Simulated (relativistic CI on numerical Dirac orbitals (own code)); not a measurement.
Electric-dipole lines of Hs LXXVII

Calculated at this level of theory: Dirac-Coulomb-Breit CI, separate exchange-only KLI orbitals for each configuration, a model potential for QED, unscaled Slater integrals (own radial code, finite nucleus).

Configurations in the expansion (outside the closed core [Ar] 3d10): 4s2 4p2, 4s2 4p 4d, 4s 4p3, 4s2 4d2, 4s2 4p 4f, 4p4, 4s 4p2 4d, 4s2 4f2, 4s 4p2 4f, 4p2 4d2, 4s2 4d 4f, 4s 4p 4d2, 4p3 4d, 4p2 4f2, 4s 4p 4d 4f, 4p3 4f. Levels of other configurations are missing.

| λ vac (Å) | Lower | Upper | A (s⁻¹) | E lower (Ry) | E upper (Ry) |
| --- | --- | --- | --- | --- | --- |
| 11.398 | 4s2 4p 4d 3F°_2 [6] | 4s2 4d2 3F_2 [55] | 2.70e+13 | 76.492 | 156.440 |
| 11.508 | 4s 4p2 4d 3D_2 [11] | 4s 4p 4d2 3D°_2 [92] | 4.55e+13 | 91.840 | 171.025 |
| 11.520 | 4s2 4p2 3P_0 [1] | 4s2 4p 4d 3D°_1 [7] | 4.15e+13 | 0.000 | 79.101 |
| 11.543 | 4s2 4p2 3P_1 [2] | 4s2 4p 4d 3P°_1 [33] | 2.76e+13 | 56.007 | 134.949 |
| 11.565 | 4s 4p3 1P°_1 [5] | 4s 4p2 4d 3F_2 [52] | 2.24e+13 | 72.436 | 151.234 |
| 11.578 | 4s 4p3 3P°_2 [4] | 4s 4p2 4d 3F_3 [50] | 1.30e+13 | 70.650 | 149.358 |
| 11.579 | 4s2 4p2 3P_1 [2] | 4s2 4p 4d 3D°_2 [30] | 1.47e+13 | 56.007 | 134.709 |
| 11.583 | 4s2 4p 4f 3G_4 [18] | 4s2 4d 4f 3H°_5 [167] | 2.82e+13 | 113.796 | 192.467 |
| 11.588 | 4s 4p3 1P°_1 [5] | 4s 4p2 4d 3D_1 [51] | 3.95e+13 | 72.436 | 151.074 |
| 11.591 | 4s 4p3 3P°_2 [4] | 4s 4p2 4d 3D_2 [48] | 3.14e+13 | 70.650 | 149.270 |
| 11.635 | 4s2 4p2 1D_2 [3] | 4s2 4p 4d 3F°_3 [31] | 2.36e+13 | 56.506 | 134.825 |
| 11.643 | 4s 4p3 3P°_2 [4] | 4s 4p2 4d 1F_3 [46] | 1.47e+13 | 70.650 | 148.914 |
| 11.653 | 4s2 4p2 1D_2 [3] | 4s2 4p 4d 3D°_2 [30] | 2.28e+13 | 56.506 | 134.709 |
| 11.669 | 4s2 4p 4f 3G_3 [14] | 4s2 4d 4f 3H°_4 [153] | 3.10e+13 | 109.880 | 187.972 |
| 11.748 | 4s2 4p 4d 3F°_3 [9] | 4s2 4d2 1G_4 [77] | 1.87e+13 | 88.439 | 166.007 |
| 11.783 | 4s2 4p 4d 3D°_1 [7] | 4s2 4d2 3F_2 [55] | 3.46e+13 | 79.101 | 156.440 |
| 12.506 | 4s2 4p 4d 3F°_2 [6] | 4s 4p2 4d 3F_3 [50] | 1.29e+13 | 76.492 | 149.358 |
| 12.568 | 4s2 4p2 1D_2 [3] | 4s 4p3 1D°_2 [28] | 2.11e+13 | 56.506 | 129.015 |
| 12.633 | 4s2 4p 4d 3D°_1 [7] | 4s 4p2 4d 3F_2 [52] | 2.23e+13 | 79.101 | 151.234 |
| 12.734 | 4s2 4p 4d 3P°_2 [8] | 4s 4p2 4d 3D_3 [64] | 1.88e+13 | 88.272 | 159.836 |

Terms are leading LS components. Brackets give the number of a level in order of energy, since labels repeat. The list gives strong lines, with weight on those to low levels, without lines whose two gauges differ by over a factor of 2.5, among the lowest 200 of 878 levels, so that lines to higher ones, which can be the strongest, are missing. Levels whose partners in the same complex of configurations lie outside the list can be far off, and so can their lines. Rates are taken at the computed energies, electric ones in the length gauge.

At this charge energies of transitions that change n are usually good to better than 1 %, and those within a shell (Δn = 0) to a few per cent.

Problem. From the table, what is the radiative lifetime of 4s2 4d2 3F_2?

Solution. The listed rates from this level add up to about 6.16e+13 s⁻¹, 100 % of its decay; with all channels τ = 1.62e-14 s.

LS names give the leading component of a level, which can be under half, so a name can repeat, a term be missing and a line seem to break the LS rules.

The run behind this took 1.5 s on one thread (processor not recorded).
